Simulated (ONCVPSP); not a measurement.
# Am: variants of one ONCV potential

Base potential:

| Quantity | Value |
| --- | --- |
| Element | Am (Z = 95) |
| Generator | ONCVPSP 4.0.1 |
| Type | optimised norm-conserving Vanderbilt (ONCV) |
| Functional | Wu-Cohen |
| Relativity | scalar-relativistic |
| Frozen core | [Xe] 4f14 5d10 |
| Valence charge | 17 |
| Reference configuration | 5f7 6s2 6p6 7s2 |
| Partial waves | 6s+7s: rc 2.50 bohr, ncon 5, nbas 8, qcut 5.8 1/bohr, 3 projectors, debl 2.2 Ha; 6p: rc 2.30 bohr, ncon 4, nbas 7, qcut 4.8 1/bohr, 2 projectors, debl 3.3 Ha; d scattering state at 0.17 Ha: rc 2.25 bohr, ncon 3, nbas 6, qcut 3.6 1/bohr, 2 projectors, debl 3.8 Ha; 5f: rc 1.20 bohr, ncon 4, nbas 8, qcut 8.4 1/bohr, 1 projector |
| Local potential | polynomial inside 1.05 bohr (lpopt 5, dvloc0 1 Ha) |
| Core correction | Teter function, fcfact 2, rcfact 1.1 |

In the d channel the program set the typed energies aside and used 0.050, 3.850 Ha.

All-electron outer shells of the reference configuration (Wu-Cohen, scalar-relativistic, ld1.x):

| shell | level (eV) | outermost node (bohr) | outermost maximum (bohr) |
| --- | --- | --- | --- |
| 6s | -50.86 | 0.73 | 1.26 |
| 6p | -22.88 | 0.83 | 1.52 |
| 7s | -3.91 | 1.66 | 3.43 |
| 5f | -2.53 | 0.41 | 0.96 |

Cutoffs, loose and tight: the cutoffs (Ha) at which the residual kinetic energy of the hardest occupied pseudo-wave falls to 1 and 0.1 mHa per electron. They do not see the model core or the augmentation charge, which bear on the density cutoff. Test errors are all-electron minus pseudo excitation energies from the reference, over the configurations 5f7 6s2 6p6 7s1; 5f7 6s2 6p6 7s0; 5f6 6s2 6p6 7s0; 5f6 6s2 6p6 6d1 7s2. A dash means not determined; rows that change the core or the reference have their own tests. The largest error is taken over the tests solved by every variant that gives reliable tests at all: 5f6 6s2 6p6 6d1 7s2; 5f7 6s2 6p6 7s0; 5f7 6s2 6p6 7s1.

A true bound ghost makes a file unfit for plane-wave use even where its test errors are small: the radial tests pick states by their node count and pass the ghost by.

| change | outcome | cutoff, loose | cutoff, tight | bound ghosts | GHOST(+) flags above zero | largest test error (meV) |
| --- | --- | --- | --- | --- | --- | --- |
| base | generated, projector energies reset by the program | 176 Ha | 203 Ha | s, p | d | +33 |
| core correction Teter function, fcfact 1.7, rcfact 1.1 | generated, projector energies reset by the program | 176 Ha | 203 Ha | s, p | d | +33 |
| core correction Teter function, fcfact 2.5, rcfact 1.1 | generated, projector energies reset by the program | 176 Ha | 203 Ha | s, p | d | +32 |
| core correction Teter function, fcfact 3.4, rcfact 1.1 | generated, projector energies reset by the program | 176 Ha | 203 Ha | s, p | d | +31 |
| core correction Teter function, fcfact 4.1, rcfact 1.1 | generated, projector energies reset by the program | 176 Ha | 203 Ha | s, p | d | +30 |
| core correction Teter function, fcfact 5.1, rcfact 1.1 | generated, projector energies reset by the program | 176 Ha | 203 Ha | s, p | d | +29 |
| core correction Teter function, fcfact 5.7, rcfact 1.1 | generated, projector energies reset by the program | 176 Ha | 203 Ha | s, p | d | +29 |
| core correction Teter function, fcfact 6.9, rcfact 1.1 | generated, projector energies reset by the program | 176 Ha | 203 Ha | s, p | d | +28 |
| core correction Teter function, fcfact 7.8, rcfact 1.1 | generated, projector energies reset by the program | 176 Ha | 203 Ha | s, p | d | +27 |

Reading the sweep of the fcfact (base included, trends over the rows without a ghost): Bound ghosts are found at 1.7, 2, 2.5, 3.4, 4.1, 5.1, 5.7, 6.9, 7.8. Every judged row has one, so this setting neither creates nor removes them.

Timing: 8 timed runs behind this took 5 to 5.3 s of wall time each (median 5.2 s), on one thread (processor not recorded).
